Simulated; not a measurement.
Cs4+, 51 electrons, occupied as [Kr] 4d10 5s2 5p3. Calculated with a radial shooting solver on a logarithmic mesh with Libxc functionals: Dirac Kohn-Sham, SOGGA, spin-unpolarised, spherical densities, finite nucleus; open shells are shared between the two j in proportion to 2j + 1; Fermi nuclear charge, rms radius 4.8041 fm.

Unscreened Slater integrals over Kohn-Sham orbitals (eV). Large and small components are both included.

| integral | value |
|---|---|
| F0(5p3/2,5p3/2) | 13.067 |
| F2(5p3/2,5p3/2) | 7.1339 |
| F0(5p3/2,5p1/2) | 13.282 |
| G2(5p3/2,5p1/2) | 7.2141 |
| F0(5p3/2,5s1/2) | 13.875 |
| G1(5p3/2,5s1/2) | 9.2981 |
| F0(5p3/2,4d5/2) | 16.159 |
| F2(5p3/2,4d5/2) | 4.8077 |
| G1(5p3/2,4d5/2) | 1.4473 |
| G3(5p3/2,4d5/2) | 1.3966 |
| F0(5p1/2,5p1/2) | 13.514 |
| F0(5p1/2,5s1/2) | 14.152 |
| G1(5p1/2,5s1/2) | 9.7279 |
| F0(5p1/2,4d5/2) | 16.641 |
| G3(5p1/2,4d5/2) | 1.5490 |
| F0(5s1/2,5s1/2) | 14.923 |
| F0(5s1/2,4d5/2) | 18.087 |
| G2(5s1/2,4d5/2) | 2.2184 |
| F0(4d5/2,4d5/2) | 29.331 |
| F2(4d5/2,4d5/2) | 14.912 |
| F4(4d5/2,4d5/2) | 9.9409 |

Cost: the run behind this took 0.21 s on one thread (processor not recorded).
